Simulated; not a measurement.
A set of 12 reactions (redistribution), with CCSD(T)/CBS values in kJ/mol:

| reaction | ΔE |
| --- | --- |
| `C[CH2][AlH][OH]` + `[OH][Zn][O][SiH3]` → `C[CH2][Al]([OH])[OH]` + `[SiH3][O][ZnH]` | -116.7 |
| `[SiH3][SiH2][SiH2][SiH3]` + `BCCB` → `B[SiH2][SiH2][SiH3]` + `BCC[SiH3]` | 45.5 |
| `BC[SiH](C)F` + `CB(C)CO` → `C[SiH](F)CO` + `BCB(C)C` | 17.3 |
| `[F][GeH2][SiH3]` + `[CH3][GaH][S]S` → `[CH3][GaH][GeH2][F]` + `[SiH3]SS` | 25.1 |
| `OC[O][SnH3]` + `[CH3][Al]([CH3])[BH][SiH3]` → `[CH3][Al]([CH3])[SnH3]` + `OCOB[SiH3]` | -194.2 |
| `B[Si](B)(C)[SiH3]` + `COC[SiH2]F` → `B[SiH2]COC` + `B[Si](C)(F)[SiH3]` | 45.3 |
| `[NH2][Al]([OH])[OH]` + `C[CH](C)[Ga]([Cl])[O][SiH3]` → `C[CH](C)[Al]([OH])[OH]` + `[NH2][Ga]([Cl])[O][SiH3]` | 62.5 |
| `C[N](C)[Au]` + `[Li][F]` → `[F][Au]` + `[Li][N](C)C` | 218.8 |
| `OBCl` + `OB([SiH3])C(F)Cl` → `OBC(F)Cl` + `OB([SiH3])Cl` | -11.9 |
| `F[SiH2][GeH3]` + `CN([SiH2]Cl)[SiH](O)F` → `C[N]([GeH3])[SiH](O)F` + `F[SiH2][SiH2]Cl` | 76.0 |
| `CB1O[SiH2]1` + `N[SiH]([SiH3])Cl` → `CB1O[SiH]1N` + `[SiH3][SiH2]Cl` | -7.0 |
| `[SiH3]NCBCl` + `[GeH3][Br]` → `ClBBr` + `[SiH3]N[CH2][GeH3]` | 18.1 |

Isolated molecules relaxed with PBE0-D4/def2-TZVP; ΔE leaves out vibrations. CCSD(T)/CBS adds triple-zeta CCSD(T) − MP2 to the extrapolated MP2 energy (def2 sets, frozen cores). This one scheme is used for every species. DFT in def2-TZVPP. B3LYP here is the variant with VWN-RPA as its local correlation; programs differ in this. Elements past krypton have def2 core potentials. For Au, Br, Ga, Ge, Li, Sn outer-core shells are correlated without core-valence functions, which leaves a few kJ/mol of doubt a bond. Scalar relativity is left out up to krypton. One conformer a species, not always the lowest. Close contacts that the SMILES don't draw, and that count in the energies: H···B 1.31 Å in `B[Si](B)(C)[SiH3]`.

(1) Give the mean, mean absolute and largest difference (level minus CCSD(T)/CBS, kJ/mol) for: PBE-D4, r2SCAN-D4, B3LYP-D4, ωB97X-V, ωB97M-V, PBE, HF/def2-TZVPP, MP2/def2-TZVPP, SCS-MP2/def2-TZVPP, HF/def2-QZVPP, MP2/def2-QZVPP, SCS-MP2/def2-QZVPP, HF/CBS(def2), CCSD/CBS(def2). (An estimate is asked.)

The largest T1 diagnostic in the set is 0.030, for `[F][Au]` (customary mark 0.02).

CCSD(T)/CBS is a level of theory with its own doubt, and the functionals carry their triple-zeta basis error, so these figures describe this set and don't rank the functionals.

## Answers

(1) The program gave:
```tsv
level	mean	mean absolute	largest
PBE-D4	4.3	8.3	49.2
r2SCAN-D4	2.9	6.4	30.8
B3LYP-D4	-3.4	5.4	-15.9
ωB97X-V	-4.9	7.0	-40.1
ωB97M-V	-3.4	7.9	-41.0
PBE	2.8	8.0	43.1
HF/def2-TZVPP	-21.7	27.3	-141.7
MP2/def2-TZVPP	3.1	6.7	27.8
SCS-MP2/def2-TZVPP	-2.1	4.0	-12.4
HF/def2-QZVPP	-21.3	27.5	-141.4
MP2/def2-QZVPP	4.3	6.3	29.4
SCS-MP2/def2-QZVPP	-1.1	3.5	-11.5
HF/CBS(def2)	-21.2	27.5	-141.3
CCSD/CBS(def2)	-3.3	4.3	-23.4
```

Wall times of runs on species here (2 to 17 atoms): PBE-D4/def2-TZVPP single point (48 runs), 0.46 to 16 s each on 2 to 4 threads, plus one NVIDIA H100 GPU for 4 of the runs; B3LYP-D4/def2-TZVPP single point (48 runs), 0.56 to 15 s each on 2 to 4 threads, plus one NVIDIA H100 GPU for 4 of the runs; B97M-V/def2-TZVPP single point (28 runs), 1.1 to 18 s each on 2 to 4 threads, plus one NVIDIA H100 GPU for one of the runs; CCSD(T)/def2-QZVPP single point (4 runs), 1.7 s to 4.8 min each on 2 threads, plus one NVIDIA H100 GPU for one of the runs; PBE0-D4/def2-TZVP relaxation (48 runs), 2 s to 3.2 min each on 2 to 4 threads, plus one NVIDIA H100 GPU for 5 of the runs; CCSD(T)/def2-TZVPP single point (46 runs), 0.89 s to 16 min each on 2 to 4 threads, plus one NVIDIA H100 GPU for 8 of the runs. They ran on various AMD EPYC, Arm Neoverse and Intel Xeon processors (where recorded). Some hosts and some GPUs were shared, and the program was a development build.
